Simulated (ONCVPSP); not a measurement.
PW91 ONCV dataset for Ba, non-relativistic all-electron reference.

Input for ONCVPSP 4.0.1:

```
# ATOM AND REFERENCE CONFIGURATION
# atsym  z   nc   nv     iexc    psfile
  Ba 56.00    9    4  -109134      upf
#
#   n    l    f
    1    0    2.00
    2    0    2.00
    2    1    6.00
    3    0    2.00
    3    1    6.00
    3    2   10.00
    4    0    2.00
    4    1    6.00
    4    2   10.00
    5    0    2.00
    5    1    6.00
    5    2    0.50
    6    0    1.50
#
# PSEUDOPOTENTIAL AND OPTIMIZATION
# lmax
    2
#
#   l,   rc,      ep,       ncon, nbas, qcut
    0    2.25    0.00    4    8    5.30
    1    3.20    0.00    4    7    4.90
    2    4.00    0.00    4    9    3.10
#
# LOCAL POTENTIAL
# lloc, lpopt,  rc(5),   dvloc0
    4    5    2.10    0.00
#
# VANDERBILT-KLEINMAN-BYLANDER PROJECTORs
# l, nproj, debl
    0    2    2.00
    1    2    4.00
    2    3    1.00
#
# MODEL CORE CHARGE
# icmod, fcfact, rcfact
    3    3.75    1.45
#
# LOG DERIVATIVE ANALYSIS
# epsh1, epsh2, depsh
   -3.00    5.00    0.02
#
# OUTPUT GRID
# rlmax, drl
    6.00    0.01
#
# TEST CONFIGURATIONS
# ncnf
    4
# nvcnf
#   n    l    f
    4
    5    0    2.00
    5    1    6.00
    5    2    0.00
    6    0    2.00
#
    4
    5    0    2.00
    5    1    6.00
    5    2    0.00
    6    0    1.00
#
    4
    5    0    2.00
    5    1    6.00
    5    2    0.00
    6    0    0.00
#
    4
    5    0    2.00
    5    1    6.00
    5    2    1.00
    6    0    0.00
#
```

Command:

```bash
oncvpspnr.x < Ba.dat > Ba.out
```

Resulting log (shortened: citation, most of the input echo, consistency checks and plot data are left out):

```
ONCVPSP  (Optimized Norm-Conservinng Vanderbilt PSeudopotential)
scalar-relativistic version 4.0.1

#   n    l    f        energy (Ha)
    1    0    2.00    -1.3071529E+03
    2    0    2.00    -2.0099153E+02
    2    1    6.00    -1.8966223E+02
    3    0    2.00    -4.2373973E+01
    3    1    6.00    -3.7526096E+01
    3    2   10.00    -2.8497524E+01
    4    0    2.00    -8.2477308E+00
    4    1    6.00    -6.4780679E+00
    4    2   10.00    -3.4004369E+00
    5    0    2.00    -1.1232401E+00
    5    1    6.00    -6.6746808E-01
    5    2    0.50    -7.7533621E-02
    6    0    1.50    -1.0499270E-01

Reference configufation results
  iterations    24
  all-electron total energy (Ha)   -7.88674315D+03

Begin loop to  construct optimized pseudo wave functions
and semi-local pseudopoentials for all angular momenta

Calculating optimized projector #   1

 for l=   0

    Fraction of norm inside rc  0.842096
    Optimizing pswf for qcut=   5.30 a_B^-1,  ecut=  14.02 Ha
    Residual kinetic energy error=  3.37D-06 Ha
 ERROR pspot:  first pseudo wave function has node,          program will stop
 ERROR pspot: try changing psp parameters for this l
```

oncvpspnr.x prints “scalar-relativistic version” in its banner although the run is non-relativistic.

The run stopped because the optimised pseudo-wave of the first projector has a node, so the radial equation cannot be inverted for a potential.

The run took about 0.2 s on one core of a shared server CPU.
